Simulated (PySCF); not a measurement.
The PySCF input:
```python
from pyscf import gto, scf, dft

mol = gto.M(
    atom='''
N    -0.000000   -0.000000   -0.534148
N     0.000000    0.000000    0.534148
''',
    basis='aug-cc-pvdz',
    charge=1,
    spin=1,
    verbose=4,
)

mf = dft.UKS(mol)
mf.xc = 'b97-1'
mf.kernel()
```

Problem. What does this run give for the nuclear repulsion energy, total energy, HOMO energy, <S^2>?

Solution. 
The nuclear repulsion energy is 24.2720 Eh and the total energy is -108.926344 Ha. The HOMO energy is -24.10 eV and the <S^2> is 0.753.

These values belong to the state on which the SCF converged, which isn't shown to be the lowest.
